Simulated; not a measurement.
The numbers below are computed, except where a source is named.
Tb3+, 62 electrons, occupied as [Xe] 4f8 (the NIST ground configuration).

Level of theory: scalar-relativistic Kohn-Sham, PBE, spin-polarised, spherical densities, finite nucleus; open shells are filled with parallel spins first (spin-orbit coupling, left out, can overturn this in heavy ions); Fermi nuclear charge, rms radius 5.06 fm (a radial shooting solver on a logarithmic mesh with Libxc functionals).

Energy parts (hartree):
total: -11706.6974
kinetic: 12598.1154
electron-nucleus: -28536.5431
Hartree: 4486.8882
exchange-correlation: -255.1580

Orbitals (lengths in bohr, moments of r in powers of bohr; r(max) is where P^2 peaks):
| orbital | occ. | eigenvalue (hartree) | <r> | <r^2> | r(max) |
|---|---|---|---|---|---|
| 1s up | 1 | -1906.667 | 0.02151 | 0.0006317 | 0.01364 |
| 1s down | 1 | -1906.667 | 0.02151 | 0.0006317 | 0.01364 |
| 2s up | 1 | -317.0490 | 0.09151 | 0.009889 | 0.07750 |
| 2s down | 1 | -317.0473 | 0.09150 | 0.009889 | 0.07750 |
| 2p up | 3 | -281.8776 | 0.08089 | 0.007988 | 0.06280 |
| 2p down | 3 | -281.8764 | 0.08089 | 0.007987 | 0.06280 |
| 3s up | 1 | -71.28816 | 0.2395 | 0.06552 | 0.2198 |
| 3s down | 1 | -71.20112 | 0.2393 | 0.06542 | 0.2197 |
| 3p up | 3 | -60.43883 | 0.2382 | 0.06576 | 0.2158 |
| 3p down | 3 | -60.35215 | 0.2380 | 0.06563 | 0.2157 |
| 3d up | 5 | -46.28639 | 0.2167 | 0.05515 | 0.1765 |
| 3d down | 5 | -46.22011 | 0.2164 | 0.05501 | 0.1764 |
| 4s up | 1 | -15.14580 | 0.5410 | 0.3303 | 0.5046 |
| 4s down | 1 | -14.94832 | 0.5410 | 0.3304 | 0.5045 |
| 4p up | 3 | -11.56886 | 0.5728 | 0.3731 | 0.5268 |
| 4p down | 3 | -11.37328 | 0.5730 | 0.3734 | 0.5266 |
| 4d up | 5 | -6.65643 | 0.6214 | 0.4478 | 0.5463 |
| 4d down | 5 | -6.46332 | 0.6224 | 0.4496 | 0.5461 |
| 4f up | 7 | -1.32347 | 0.8170 | 0.8583 | 0.5495 |
| 4f down | 1 | -1.15099 | 0.8506 | 0.9486 | 0.5520 |
| 5s up | 1 | -2.84993 | 1.291 | 1.872 | 1.166 |
| 5s down | 1 | -2.75255 | 1.310 | 1.925 | 1.178 |
| 5p up | 3 | -1.96764 | 1.492 | 2.516 | 1.316 |
| 5p down | 3 | -1.89623 | 1.519 | 2.608 | 1.335 |
| 5d up | 0 | -0.92413 | 2.115 | 5.141 | 1.755 |
| 5d down | 0 | -0.89240 | 2.173 | 5.422 | 1.799 |
| 6s up | 0 | -0.84489 | 3.047 | 10.32 | 2.825 |
| 6s down | 0 | -0.82906 | 3.088 | 10.61 | 2.867 |

The highest occupied level is 4f down at -31.320 eV. Spin moment in Bohr magnetons: 6. The spin density at the nucleus is 1.39 e/bohr^3 (1s 0.01, 2s -0.94, 3s -15.78, 4s 2.81, 5s 15.29). The electron density at the nucleus is 7.203e+05 e/bohr^3 (large components only). For comparison, the ionisation energy in NIST's Atomic Spectra Database is 39.33 eV (semi-empirical). In exact Kohn-Sham theory the highest level is minus the ionisation energy, but local and semilocal functionals leave it too shallow, through self-interaction and a potential that decays too fast; potentials with the right tail come closer.

The run behind this took 0.37 s on one thread (processor not recorded).
